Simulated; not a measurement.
Family: H-ended zinc-blende BN [110] rods of face-fused cages. All species are isolated molecules in the gas phase. Each species was relaxed from one start; no search for lower structures was made at this level.

The numbers are results of PBE-D3(BJ)/def2-SVP, not measurements. All rods were computed as closed-shell singlets. In the rod of 10 cages the PBE HOMO–LUMO gap has closed, so its values belong to that zero-gap closed-shell solution and may differ with a hybrid functional or an open-shell treatment.

```json
[
 {"species": "B7N7H20 rod of 2 cages", "dipole moment (D)": "13.34", "LUMO (eV)": "?", "HOMO (eV)": "-4.84"},
 {"species": "B11N11H28 rod of 4 cages", "dipole moment (D)": "24.48", "LUMO (eV)": "?", "HOMO (eV)": "-4.04"},
 {"species": "B15N15H36 rod of 6 cages", "dipole moment (D)": "35.95", "LUMO (eV)": "-2.64", "HOMO (eV)": "-3.53"},
 {"species": "B19N19H44 rod of 8 cages", "dipole moment (D)": "47.83", "LUMO (eV)": "-3.05", "HOMO (eV)": "-3.18"},
 {"species": "B23N23H52 rod of 10 cages", "dipole moment (D)": "?", "LUMO (eV)": "-3.21", "HOMO (eV)": "-3.21"}
]
```

### Question
Some entries are withheld; supply them.

### Answer

- B7N7H20 rod of 2 cages, LUMO (eV): -1.15
- B11N11H28 rod of 4 cages, LUMO (eV): -2.04
- B23N23H52 rod of 10 cages, dipole moment (D): 56.56
